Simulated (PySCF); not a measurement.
# Vertical ionisation of several complexes

Computed with PySCF 2.14.0, PBE0, def2-SVP on the ligands and scalar-relativistic core potentials on the metal (def2; Stuttgart 1997 for actinides; CRENBL for Ra), no spin-orbit coupling, vacuum. One electron is taken off at the relaxed geometry; the lower of the one or two spin states computed is given. Charges are Mulliken's.

The compounds:

```
    compound    state  point group  M–first ligand (Å)
 [Y(H2CO)]3+  singlet          C2v               2.038
 [La(H2O)]3+  singlet          C2v               2.335
[Ac(H2O)4]3+  singlet           S4               2.510
 [Ac(HCN)]3+  singlet          C∞v               2.445
 [Tl(NH3)]3+  singlet          C3v               2.475
 [Bi(PH3)]3+  singlet          C3v               2.890
```

(1) Order them by vertical ionisation energy, lowest first.
A. [Tl(NH3)]3+
B. [Ac(HCN)]3+
C. [La(H2O)]3+
D. [Bi(PH3)]3+
E. [Ac(H2O)4]3+
F. [Y(H2CO)]3+

(2) What are the other results?

One start shape was tried for each compound. Distances are means of the shortest metal–ligand contacts. Open shells may have lower solutions than those found. Not shown here to be minima: [Ac(H2O)4]3+. Where the spin on M lies well between 0 and 1 the hole is shared, which such functionals overdo.

## Answers

(1) E (25.30 eV), D (28.20 eV), F (28.32 eV), B (28.66 eV), C (30.26 eV), A (33.88 eV).

(2) 
| compound | ionisation energy (eV) | −ε(HOMO) (eV) | state after | change of charge on M (e) | spin on M after (e) |
| --- | --- | --- | --- | --- | --- |
| [Y(H2CO)]3+ | 28.32 | 25.60 | doublet | 0.31 | 0.02 |
| [La(H2O)]3+ | 30.26 | 27.11 | doublet | 0.26 | 0.00 |
| [Ac(H2O)4]3+ | 25.30 | 23.44 | doublet | 0.16 | -0.05 |
| [Ac(HCN)]3+ | 28.66 | 25.78 | doublet | 0.25 | -0.01 |
| [Tl(NH3)]3+ | 33.88 | 31.20 | doublet | 0.68 | 0.44 |
| [Bi(PH3)]3+ | 28.20 | 25.84 | doublet | 0.51 | 0.45 |

Time and hardware: 19 timed runs behind this (inputs of 4 to 13 atoms) needed 0.6 s to 6.6 min of wall time each (median 5.2 s), on 2 to 4 threads of various Arm Neoverse and Intel Xeon processors. The hosts were shared with other jobs.
